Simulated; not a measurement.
Gas-phase electronic energies from the program, PBE0-D4/def2-TZVP geometries. CBS: MP2 limit from def2 TZ/QZ plus the TZ coupled-cluster correction, frozen cores. This one scheme is used for every species. Functionals use def2-TZVPP. B3LYP here is the variant with VWN-RPA as its local correlation; programs differ in this. HSE06 is defined as in plane-wave codes. One conformer a species, not always the lowest.

`FCC(F)(F)CF` + H₂O → `OC(F)(CF)CF` + H–F  (formal hydrolysis of a C–F bond)

`FCC(F)(F)CF`:

Cartesian coordinates in Å:
```
F 1.867 0.692 0.084
C 1.151 -0.318 -0.509
C -0.156 -0.510 0.228
F 0.082 -0.931 1.496
F -0.828 -1.503 -0.410
C -1.027 0.723 0.328
F -1.285 1.206 -0.930
H 0.945 -0.052 -1.548
H 1.725 -1.247 -0.458
H -1.968 0.452 0.812
H -0.506 1.488 0.907
```

H₂O:

```xyz
3

O    -0.014    0.320   -0.220
H    -0.710   -0.327   -0.085
H     0.724    0.006    0.305
```

`OC(F)(CF)CF`:

```xyz
12

O    -0.726   -1.134   -0.887
C    -0.224    0.034   -0.378
F    -0.345    1.042   -1.322
C    -1.081    0.400    0.816
F    -0.564    1.512    1.439
C     1.251   -0.079   -0.033
F     1.898   -0.683   -1.093
H    -0.085   -1.483   -1.519
H    -1.099   -0.429    1.527
H    -2.093    0.619    0.469
H     1.684    0.908    0.131
H     1.385   -0.707    0.851
```

H–F:

```xyz
2

F     0.188   -0.380    0.178
H    -0.188    0.380   -0.178
```

(1) Is it downhill or uphill in electronic energy at CCSD(T)/CBS, and by how much? (Estimate.)

(2) What do these levels give: PBE-D4, B97M-V, r2SCANh-D4, HSE06-D4, revPBE, B3LYP, BHLYP, LC-ωPBE, MP2/def2-SVP, MP2/def2-TZVPP, CCSD(T)/def2-TZVPP, HF/CBS(def2)? (Best estimate.)

Largest T1 diagnostic among the species: 0.011.

## Answers

(1) Computed: Downhill: ΔE = -10.8 kJ/mol.

(2) The calculation gave: PBE-D4 -7.3, B97M-V -2.2, r2SCANh-D4 -5.6, HSE06-D4 -8.3, revPBE -2.4, B3LYP -2.3, BHLYP -3.0, LC-ωPBE -7.1, MP2/def2-SVP -12.9, MP2/def2-TZVPP -14.0, CCSD(T)/def2-TZVPP -10.3, HF/CBS(def2) 2.1 kJ/mol.

In def2-TZVPP, CCSD(T) changes the Hartree–Fock value by −11.9 kJ/mol (the triples alone add −1.5 kJ/mol) and MP2 changes it by −15.7 kJ/mol. Leaving LDA and LC-ωPBE aside and taking each functional with its dispersion term where it has one, the values, not all of them listed here, spread over 8.1 kJ/mol, from PBE-QIDH to B97M-V. LDA lies −6.9 kJ/mol from PBE without D4. The D4 term adds −3.3 kJ/mol with B3LYP and −1.8 kJ/mol with PBE0; it sums over pairs of atoms, weighted by their polarisabilities, and B3LYP, whose exchange is more repulsive, gets the larger term.

Wall times of runs on species here (2 to 12 atoms): PBE-D4/def2-TZVPP single point (4 runs), 0.2 to 2.9 s each on 2 to 4 threads; LC-wPBE/def2-TZVPP single point (2 runs), 2.7 to 2.8 s each on 4 threads; r2SCANh-D4/def2-TZVPP single point (4 runs), 0.4 to 6.5 s each on 2 to 4 threads; CCSD(T)/def2-SVP single point (4 runs), 0.15 to 18 s each on 2 to 4 threads; PBE0-D4/def2-TZVP relaxation (4 runs), 0.76 to 33 s each on 2 to 4 threads; CCSD(T)/def2-TZVPP single point (4 runs), 0.25 s to 9.2 min each on 2 to 4 threads. The processor was Arm Neoverse V2 (where recorded). Some hosts were shared with other jobs. The program was a development build.
